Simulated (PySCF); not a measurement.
A ladder of Hamiltonians for Og¹⁰⁶⁺ (oganesson, charge +106)

Occupied: 1s1/2, 2s1/2, 2p1/2, 2p3/2, 3s1/2. Hartree-Fock calculated with PySCF 2.14 in an uncontracted even-tempered set (18 s from 25 bohr⁻², ratio 2.3; 17 p from 31 bohr⁻², ratio 2.3), Gaussian nucleus throughout. NR is non-relativistic, sf-X2C the spin-free one-electron X2C Hamiltonian, X2C adds the bare one-electron spin-orbit term, X2C-SNSO screens it by Boettger's factors, DC is four-component Dirac-Coulomb, and the Gaunt and Breit terms are added at first order (total energies over the DC spinors, levels after relaxing the spinors in that mean field). QED terms are absent. Levels marked empty are virtual spinors of this ion; the basis has s and p functions only, so 3d, which can lie below the n = 4 levels, is absent.

```
Hamiltonian  E (hartree)
         NR  -28165.3705
     sf-X2C  -35170.9710
        X2C  -35623.5819
   X2C-SNSO  -35603.1047
         DC  -35654.5299
   DC+Gaunt  -35576.3402
   DC+Breit  -35582.3335
```

| level (eV) | NR | sf-X2C | X2C | X2C-SNSO | DC | DC+Gaunt | DC+Breit |
| --- | --- | --- | --- | --- | --- | --- | --- |
| 1s1/2 | -181195.8 | -235566.8 | -235192.2 | -235209.3 | -235817.3 | -234564.4 | -234635.5 |
| 2s1/2 | -42360.6 | -59056.4 | -58957.8 | -58962.1 | -59091.4 | -58914.8 | -58932.3 |
| 2p1/2 | -41710.9 | -46143.1 | -58426.0 | -58060.6 | -58244.5 | -57949.4 | -57967.5 |
| 2p3/2 | -41710.9 | -46143.1 | -43003.6 | -43050.3 | -43105.8 | -42968.7 | -42989.3 |
| 3s1/2 | -18139.0 | -23402.7 | -23384.0 | -23384.8 | -23416.2 | -23368.2 | -23374.3 |
| 3p1/2 (empty) | -17750.1 | -19590.9 | -22932.9 | -22838.6 | -22887.5 | -22813.4 | -22820.5 |
| 3p3/2 (empty) | -17750.1 | -19590.9 | -18680.7 | -18694.4 | -18707.6 | -18671.3 | -18678.8 |
| 4s1/2 (empty) | -9938.6 | -12143.8 | -12136.5 | -12136.8 | -12148.7 | -12130.9 | -12133.6 |

How large are the two-electron picture-change error of X2C and the Breit correction in the total energy?

X2C-1e lies 30.9480 hartree above Dirac-Coulomb; Gaunt adds 78.1898 and the full Breit term 72.1964 hartree.

```json
{"interval (eV)": "2p3/2 − 2p1/2", "X2C": "15420", "X2C-SNSO": "15010", "DC": "15140", "DC+Gaunt": "14980", "DC+Breit": "14980"}
{"interval (eV)": "3p3/2 − 3p1/2", "X2C": "4252", "X2C-SNSO": "4144", "DC": "4180", "DC+Gaunt": "4142", "DC+Breit": "4142"}
```

Weight of the small component: 1s1/2 0.236, 2s1/2 0.0601, 2p1/2 0.0611, 2p3/2 0.0446, 3s1/2 0.0234, 3p1/2 0.0234, 3p3/2 0.0189, 4s1/2 0.0121.

The whole ladder took 170 s of wall time on 1 thread of Neoverse-V1 (shared host), launched as `OMP_NUM_THREADS=1 python relrun3.py TASK.json OUT` (a driver that calls PySCF for each Hamiltonian).
